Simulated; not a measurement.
Reactions of C$_{2}$H$_{7}$FOSi$_{2}$ (`C=C[SiH2]O[SiH2]F`).

Computed with an electronic-structure code on PBE0-D4/def2-TZVP structures; ΔE is electronic, products minus reactants. CBS: MP2 limit from def2 TZ/QZ plus the TZ coupled-cluster correction, frozen cores. Small cases extrapolate CCSD(T) itself. DFT in def2-TZVPP. B3LYP here is the variant with VWN-RPA as its local correlation; programs differ in this. No spin–orbit coupling; open shells (•) take unrestricted orbitals. Spin–orbit coupling would lower the free atoms: a little for C, F, O, Si. For Ge outer-core shells are correlated without core-valence functions, so the limit isn't a true one: a few kJ/mol of doubt a bond, and 10 to 20 or more in all where bonds break to atoms. Scalar relativity is left out up to krypton. One conformer a species, not always the lowest.

| reaction | CCSD(T)/CBS(def2) (kcal/mol) |
| --- | --- |
| `C=C[SiH2]O[SiH2]F` → 2 C• + F• + 7 H• + O• + 2 Si• | ? |
| `C=C[SiH2]O[SiH2]F` + `C[BH][AlH2]` → `C=C[SiH2][AlH2]` + `CBO[SiH2]F` | -15.2 |
| `C=C[SiH2]O[SiH2]F` + `C=[CH][GeH3]` → `C=C[SiH2][GeH3]` + `C=CO[SiH2]F` | 35.9 |
| `C=C[SiH2]O[SiH2]F` + `CN[SiH](O)O` → `CN([SiH2]F)[SiH](O)O` + `C=C[SiH2]O` | ? |
| `C=C[SiH2]O[SiH2]F` → `C=C[SiH](F)O[SiH3]` | -0.8 |
| `C=C[SiH2]O[SiH2]F` + H₂ → `C=C[SiH2]O[SiH3]` + H–F | ? |
| `C=C[SiH2]O[SiH2]F` + H–F → `F[SiH2]O[SiH2]F` + `C=C` | -34.6 |
| `C=C[SiH2]O[SiH2]F` + `CO[SiH](O)F` → `CO[SiH](F)O[SiH2]F` + `C=C[SiH2]O` | 0.9 |
| `C=C[SiH2]O[SiH2]F` → `C=CO[SiH2]F` + `[SiH2]` | 99.4 |
| `C=C[SiH2]O[SiH2]F` → `C=C[SiH2][O]`• + `F[SiH2]`• | 143.8 |

Task: Fill in the missing values. (An estimate is asked.)

Result: the program gave: `C=C[SiH2]O[SiH2]F` → 2 C• + F• + 7 H• + O• + 2 Si•: +1215.4 kcal/mol; `C=C[SiH2]O[SiH2]F` + `CN[SiH](O)O` → `CN([SiH2]F)[SiH](O)O` + `C=C[SiH2]O`: +13.8 kcal/mol; `C=C[SiH2]O[SiH2]F` + H₂ → `C=C[SiH2]O[SiH3]` + H–F: +32.2 kcal/mol.

Largest T1 diagnostic: 0.018, for `C=C[SiH2][O]`•.

Extrapolated directly: `C=C[SiH2]O[SiH2]F` → 2 C• + F• + 7 H• + O• + 2 Si•.

Wall times of runs on species here (2 to 15 atoms): PBE0-D4/def2-TZVPP single point (21 runs), 0.05 to 15 s each on 2 to 4 threads, plus one NVIDIA H100 GPU for 4 of the runs; CCSD(T)/def2-TZVPP single point (21 runs), 0.1 s to 7.4 min each on 2 to 4 threads, plus one NVIDIA H100 GPU for 4 of the runs. They ran on various AMD EPYC and Arm Neoverse processors (where recorded). Some hosts and some GPUs were shared, so the times are rough. The program was a development build.
